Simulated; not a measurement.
`CCCCC(CC)CO` + `BC=O` → `BC(=O)CO` + `CCCCCCC`  (formal exchange of groups at a C–C bond)

Gas-phase electronic energies from the program, PBE0-D4/def2-TZVP geometries. CBS: MP2 limit from def2 TZ/QZ plus the TZ coupled-cluster correction, frozen cores. Functionals use def2-TZVPP. HSE06 is defined as in plane-wave codes. Each species was taken in one conformer, which may not be the lowest. Close contacts that the SMILES don't draw, and that count in the energies: O···B 1.73 Å in `BC(=O)CO`.

```tsv
level	ΔE (kcal/mol)	difference from CCSD(T)/CBS
HSE06-D4	-14.7	-3.3
ωB97X-V	-13.1	-1.7
B2PLYP	-12.9	-1.5
PBE0	-16.0	-4.6
CAM-B3LYP	-14.8	-3.4
RPA@PBE/def2-TZVPP	-10.2	1.2
MP2/def2-TZVPP	-11.4	0.0
SCS-MP2/def2-TZVPP	-11.5	-0.1
MP2/CBS(def2)	-11.2	0.2
CCSD/CBS(def2)	-11.9	-0.5
CCSD(T)/CBS	-11.4	0
```

Largest T1 diagnostic among the species: 0.021, so the coupled-cluster value is less sure than usual.

In def2-TZVPP, CCSD(T) changes the Hartree–Fock value by +2.1 kcal/mol (the triples alone add +0.5 kcal/mol) and MP2 changes it by +2.3 kcal/mol. From r2SCAN to r2SCAN0 (25 % exact exchange), in def2-TZVPP and without D4, ΔE moves by −0.9 kcal/mol.

CCSD(T)/CBS has its own doubt, a few kJ/mol and more with outer-core shells, so smaller differences from it don't rank the levels.

Wall-clock times of runs on species here (6 to 27 atoms): PBE0-D4/def2-TZVPP single point (4 runs), 1.1 to 5.5 s each on 2 to 4 threads, plus one NVIDIA H100 GPU for 2 of the runs; PBE0-D4/def2-TZVP vibrational analysis (2 runs), 29 s to 3.2 min each on 2 threads. They ran on AMD EPYC 7R13 or Arm Neoverse V1 (where recorded). Some hosts and some GPUs were shared, so the times are rough. The program was a development build.
